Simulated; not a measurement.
Consider the ligand exchange at a Y–N bond: `[NH2][Y]([NH2])[F]` + dimethylamine → `C[N](C)[Y]([NH2])[F]` + NH₃.

Computed with an electronic-structure code on PBE0-D4/def2-TZVP structures; ΔE is electronic, products minus reactants. CBS: MP2 limit from def2 TZ/QZ plus the TZ coupled-cluster correction, frozen cores. This one scheme is used for every species. Functionals use def2-TZVPP. B3LYP here is the variant with VWN-RPA as its local correlation; programs differ in this. Elements past krypton have def2 core potentials. For Y outer-core shells are correlated without core-valence functions, which leaves a few kJ/mol of doubt a bond. Each species was taken in one conformer, which may not be the lowest.

```csv
level,ΔE (kcal/mol)
PBE0-D4,0.4
ωB97M-V,1.2
B2PLYP,1.0
PBE,0.7
B3LYP,2.1
HF/def2-TZVPP,4.2
HF/def2-QZVPP,4.1
MP2/def2-QZVPP,-0.7
```

Task: What does CCSD(T)/CBS give? (Best estimate.)

Result: Computed: +0.1 kcal/mol. The listed levels differ from it by 0.3, 1.1, 0.9, 0.6, 2.0, 4.1, 4.0, -0.8 kcal/mol.

Largest T1 diagnostic among the species: 0.013.

In def2-TZVPP, CCSD(T) changes the Hartree–Fock value by −4.6 kcal/mol (the triples alone add −0.8 kcal/mol) and MP2 changes it by −5.2 kcal/mol. The D4 term adds −1.3 kcal/mol with B3LYP and −0.8 kcal/mol with PBE0; it sums over pairs of atoms, weighted by their polarisabilities, and B3LYP, whose exchange is more repulsive, gets the larger term.

CCSD(T)/CBS has its own doubt, a few kJ/mol and more with outer-core shells, so smaller differences from it don't rank the levels.

Wall-clock times of runs on species here (4 to 14 atoms): PBE0-D4/def2-TZVPP single point (4 runs), 0.46 to 3.8 s each on 2 to 4 threads, plus one NVIDIA H100 GPU for one of the runs; PBE0-D4/def2-TZVP vibrational analysis (3 runs), 7.5 to 67 s each on 2 to 4 threads. The processor was AMD EPYC 7R13 (where recorded). Some hosts and some GPUs were shared, and the program was a development build.
